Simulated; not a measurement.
Computed with an electronic-structure code on PBE0-D4/def2-TZVP structures; ΔE is electronic, products minus reactants. CBS: MP2 limit from def2 TZ/QZ plus the TZ coupled-cluster correction, frozen cores. This one scheme is used for every species. DFT in def2-TZVPP. B3LYP here is the variant with VWN-RPA as its local correlation; programs differ in this. One conformer a species, not always the lowest.

Consider the ligand exchange at the Si–C bond: `[SiH3][CH2][AlH][Cl]` + `O[SiH](O)[SiH3]` → `O[SiH]([SiH3])O[SiH3]` + `[CH3][AlH][Cl]`.

`[SiH3][CH2][AlH][Cl]`:

Cartesian coordinates in Å:
```
Si -1.436 0.266 0.130
C 0.079 -0.657 -0.460
Al 1.741 0.011 0.271
Cl 2.630 1.673 -0.657
H -1.377 1.685 -0.311
H -2.696 -0.337 -0.383
H -1.494 0.253 1.619
H -0.032 -1.712 -0.187
H 0.112 -0.587 -1.553
H 2.474 -0.593 1.530
```

`O[SiH](O)[SiH3]`:

Z-matrix (Å, degrees):
```
Si
O 1 1.647
Si 1 2.344 2 104.5
O 1 1.648 2 112.8 3 -122.1
H 1 1.486 2 110.8 3 123.0
H 2 0.959 1 117.7 3 -172.2
H 3 1.487 1 111.3 2 55.4
H 3 1.490 1 109.9 2 -65.1
H 3 1.489 1 110.0 2 175.9
H 4 0.959 1 117.5 2 65.5
```

`O[SiH]([SiH3])O[SiH3]`:

Z-matrix (Å, degrees):
```
Si
Si 1 2.352
O 1 1.635 2 109.0
O 1 1.642 2 111.0 3 -122.7
H 1 1.481 2 113.1 3 120.4
H 2 1.489 1 111.3 3 -52.7
H 2 1.491 1 110.0 3 67.2
H 2 1.488 1 110.4 3 -173.4
Si 3 1.634 1 148.3 2 -5.5
H 4 0.958 1 118.4 2 51.6
H 9 1.483 3 109.5 1 118.2
H 9 1.488 3 109.9 1 -1.9
H 9 1.484 3 109.2 1 -121.8
```

`[CH3][AlH][Cl]`:

Z-matrix (Å, degrees):
```
C
Al 1 1.938
H 1 1.091 2 112.6
H 1 1.095 2 110.5 3 121.1
H 1 1.095 2 110.6 3 -121.2
Cl 2 2.105 1 119.4 3 0.3
H 2 1.579 1 124.6 3 -179.6
```

```json
{"level": "PBE-D4", "ΔE (kJ/mol)": "-79.0", "difference from CCSD(T)/CBS": "12.4"}
{"level": "revPBE-D4", "ΔE (kJ/mol)": "-78.8", "difference from CCSD(T)/CBS": "12.6"}
{"level": "BLYP-D4", "ΔE (kJ/mol)": "-93.9", "difference from CCSD(T)/CBS": "-2.5"}
{"level": "r2SCAN-D4", "ΔE (kJ/mol)": "-90.0", "difference from CCSD(T)/CBS": "1.4"}
{"level": "PBE0-D4", "ΔE (kJ/mol)": "-83.4", "difference from CCSD(T)/CBS": "8.0"}
{"level": "PBE-QIDH", "ΔE (kJ/mol)": "-87.6", "difference from CCSD(T)/CBS": "3.8"}
{"level": "PBE", "ΔE (kJ/mol)": "-78.1", "difference from CCSD(T)/CBS": "13.3"}
{"level": "revPBE", "ΔE (kJ/mol)": "-77.6", "difference from CCSD(T)/CBS": "13.8"}
{"level": "r2SCAN", "ΔE (kJ/mol)": "-89.6", "difference from CCSD(T)/CBS": "1.8"}
{"level": "PBE0", "ΔE (kJ/mol)": "-82.3", "difference from CCSD(T)/CBS": "9.1"}
{"level": "B3LYP", "ΔE (kJ/mol)": "-95.4", "difference from CCSD(T)/CBS": "-4.0"}
{"level": "r2SCANh", "ΔE (kJ/mol)": "-90.1", "difference from CCSD(T)/CBS": "1.3"}
{"level": "BHLYP", "ΔE (kJ/mol)": "-101.9", "difference from CCSD(T)/CBS": "-10.5"}
{"level": "CAM-B3LYP", "ΔE (kJ/mol)": "-98.0", "difference from CCSD(T)/CBS": "-6.6"}
{"level": "MP2/def2-SVP", "ΔE (kJ/mol)": "-86.2", "difference from CCSD(T)/CBS": "5.2"}
{"level": "HF/CBS(def2)", "ΔE (kJ/mol)": "-113.6", "difference from CCSD(T)/CBS": "-22.2"}
{"level": "CCSD(T)/CBS", "ΔE (kJ/mol)": "-91.4", "difference from CCSD(T)/CBS": "0"}
```

Largest T1 diagnostic among the species: 0.013.

From BLYP to BHLYP (50 % exact exchange), in def2-TZVPP and without D4, ΔE moves by −9.4 kJ/mol. At CCSD(T), def2-SVP lies +5.4 kJ/mol from the extrapolated value and def2-TZVPP +0.8 kJ/mol. In def2-TZVPP, CCSD(T) changes the Hartree–Fock value by +20.4 kJ/mol (the triples alone add +2.9 kJ/mol) and MP2 changes it by +20.2 kJ/mol.

CCSD(T)/CBS has its own doubt, a few kJ/mol and more with outer-core shells, so smaller differences from it don't rank the levels.

Wall times of runs on species here (7 to 13 atoms): revPBE-D4/def2-TZVPP single point (4 runs), 1.7 to 7 s each on 2 threads; CCSD(T)/def2-SVP single point (4 runs), 1.1 to 17 s each on 2 threads; PBE-D4/def2-TZVPP single point (4 runs), 2 to 7.5 s each on 2 threads; r2SCAN-D4/def2-TZVPP single point (4 runs), 3.2 to 13 s each on 2 threads; CCSD(T)/def2-TZVPP single point (4 runs), 4.2 s to 6.2 min each on 2 threads, plus one NVIDIA H100 GPU for 2 of the runs; PBE0-D4/def2-TZVP vibrational analysis (4 runs), 58 s to 5.2 min each on 2 threads, plus one NVIDIA H100 GPU for 2 of the runs. They ran on AMD EPYC 7R13 or Intel Xeon Platinum 8259CL (where recorded). Some hosts and some GPUs were shared, and the program was a development build.
